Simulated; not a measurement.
All-electron atom: Tb+ in [Xe] 4f9 6s1. Calculated with a radial shooting solver on a logarithmic mesh with Libxc functionals: scalar-relativistic Kohn-Sham, PBE, spin-polarised, spherical densities, finite nucleus; open shells are filled with parallel spins first (spin-orbit coupling, left out, can overturn this in heavy ions); Fermi nuclear charge, rms radius 5.06 fm.

Local quantities along the radius. ELF = 1/(1 + alpha^2) is the electron localisation function; alpha = (tau - tau_W)/tau_unif compares the Pauli kinetic energy density with that of the uniform gas (summed over spins). tau is taken from the large components.

r (bohr),ELF,alpha
0.001216,0.999,0.02431
0.001427,0.999,0.02495
0.001661,0.999,0.02580
0.001934,0.999,0.02695
0.002251,0.999,0.02846
0.002621,0.999,0.03044
0.003051,0.999,0.03301
0.003552,0.999,0.03637
0.004168,0.998,0.04106
0.004852,0.998,0.04705
0.005649,0.997,0.05515
0.006576,0.996,0.06633
0.007656,0.993,0.08213
0.008913,0.989,0.1050
0.01038,0.981,0.1392
0.01218,0.963,0.1950
0.01418,0.928,0.2788
0.0165,0.855,0.4113
0.01921,0.726,0.6150
0.02236,0.552,0.9007
0.02604,0.402,1.220
0.03031,0.331,1.423
0.03557,0.352,1.357
0.04141,0.456,1.093
0.04821,0.597,0.8213
0.05612,0.705,0.6465
0.06533,0.745,0.5858
0.07606,0.706,0.6458
0.08854,0.577,0.8560
0.1039,0.404,1.215
0.121,0.339,1.397
0.1408,0.423,1.168
0.1639,0.597,0.8216
0.1908,0.720,0.6232
0.2222,0.733,0.6036
0.2587,0.595,0.8242
0.3035,0.315,1.473
0.3534,0.234,1.810
0.4114,0.417,1.181
0.4789,0.655,0.7263
0.5575,0.725,0.6162
0.649,0.668,0.7051
0.7556,0.515,0.9710
0.8867,0.356,1.345
1.032,0.336,1.406
1.202,0.445,1.117
1.399,0.569,0.8698
1.629,0.599,0.8182
1.896,0.508,0.9842
2.207,0.320,1.458
2.59,0.161,2.279
3.015,0.139,2.491
3.51,0.261,1.685
4.087,0.535,0.9329
4.758,0.761,0.5611
5.539,0.856,0.4102
6.448,0.869,0.3880
7.566,0.788,0.5192
8.809,0.501,0.9975
10.25,0.111,2.832

On this mesh the ELF has minima near r = 0.030, 0.12, 0.35, 1.0, 3.0 bohr, which separate the shells, and maxima near 0.065 (0.74), 0.22 (0.73), 0.56 (0.72), 1.6 (0.60), 6.4 (0.87).

Run time: the run behind this took 0.43 s of wall time on one thread of Arm Neoverse N1. The host was shared with other jobs.
